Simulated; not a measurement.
Consider the ligand exchange at a Ge–C bond: `C#C[CH](O)[GeH3]` + `C[NH][InH2]` → `C[N]([GeH3])[InH2]` + `C#CCO`.

Program: an electronic-structure code. Geometries: PBE0-D4/def2-TZVP. ΔE: electronic, gas phase. CCSD(T)/CBS adds triple-zeta CCSD(T) − MP2 to the extrapolated MP2 energy (def2 sets, frozen cores). This one scheme is used for every species. DFT in def2-TZVPP. B3LYP here is the variant with VWN-RPA as its local correlation; programs differ in this. def2 core potentials past Kr. For Ge, In outer-core shells are correlated without core-valence functions, which leaves a few kJ/mol of doubt a bond. Scalar relativity is left out up to krypton. Each species was taken in one conformer, which may not be the lowest.

`C#C[CH](O)[GeH3]`:

```xyz
11

C     0.207    2.341   -0.524
C     0.486    1.205   -0.247
C     0.743   -0.172    0.117
O     1.105   -0.338    1.479
Ge   -0.849   -1.294   -0.330
H    -0.022    3.350   -0.776
H     1.584   -0.555   -0.467
H     0.492    0.175    2.013
H    -1.996   -0.838    0.587
H    -1.245   -1.112   -1.804
H    -0.505   -2.764   -0.048
```

`C[NH][InH2]`:

```xyz
9

C    -1.179    0.579    0.249
N    -0.017    0.253   -0.542
In    1.549   -0.896   -0.025
H    -1.113    0.100    1.229
H    -2.115    0.234   -0.212
H    -1.281    1.658    0.427
H    -0.039    0.677   -1.456
H     2.755   -1.063   -1.228
H     1.439   -1.542    1.558
```

`C[N]([GeH3])[InH2]`:

Z-matrix (Å, degrees):
```
C
N 1 1.453
H 1 1.099 2 112.2
H 1 1.095 2 111.2 3 119.7
H 1 1.099 2 112.2 3 -120.5
Ge 2 1.835 1 114.8 3 60.3
In 2 2.030 1 121.3 3 -119.8
H 6 1.546 2 110.3 1 -59.4
H 6 1.537 2 107.7 1 -179.9
H 6 1.546 2 110.3 1 59.5
H 7 1.709 2 115.8 1 180.0
H 7 1.715 2 112.2 1 -0.0
```

`C#CCO`:

```xyz
8

C    -0.082    0.907    1.635
C    -0.039    0.168    0.690
C     0.039   -0.697   -0.480
O    -0.344   -0.057   -1.677
H    -0.130    1.557    2.477
H     1.057   -1.106   -0.551
H    -0.639   -1.545   -0.356
H     0.137    0.773   -1.738
```

```tsv
level	ΔE (kJ/mol)	difference from CCSD(T)/CBS
PBE-D4	-20.9	14.1
B3LYP-D4	-27.7	7.3
ωB97X-V	-30.7	4.3
ωB97M-V	-29.0	6.0
B2PLYP	-31.4	3.6
PBE	-19.1	15.9
r2SCAN	-25.3	9.7
PBE0	-24.1	10.9
HF/def2-TZVPP	-40.1	-5.1
MP2/def2-TZVPP	-38.2	-3.2
SCS-MP2/def2-TZVPP	-39.6	-4.6
CCSD/def2-TZVPP	-36.0	-1.0
MP2/def2-QZVPP	-37.8	-2.8
SCS-MP2/def2-QZVPP	-39.2	-4.2
HF/CBS(def2)	-40.6	-5.6
MP2/CBS(def2)	-37.3	-2.3
CCSD(T)/CBS	-35.0	0
```

Largest T1 diagnostic among the species: 0.016.

From PBE to PBE0 (25 % exact exchange), in def2-TZVPP and without D4, ΔE moves by −5.0 kJ/mol.

CCSD(T)/CBS has its own doubt, a few kJ/mol and more with outer-core shells, so smaller differences from it don't rank the levels.

Wall times of runs on species here (8 to 12 atoms): PBE-D4/def2-TZVPP single point (4 runs), 1.1 to 3.6 s each on 2 to 4 threads, plus one NVIDIA H100 GPU for one of the runs; B3LYP-D4/def2-TZVPP single point (4 runs), 1.5 to 5.5 s each on 2 to 4 threads, plus one NVIDIA H100 GPU for one of the runs; MP2/def2-QZVPP single point (2 runs), 4.9 to 29 s each on 2 to 4 threads, plus one NVIDIA H100 GPU for one of the runs; CCSD(T)/def2-TZVPP single point (4 runs), 6 s to 4.9 min each on 2 to 4 threads, plus one NVIDIA H100 GPU for one of the runs. They ran on AMD EPYC 7R13 or Arm Neoverse V1 (where recorded). Some hosts and some GPUs were shared with other jobs. The program was a development build.
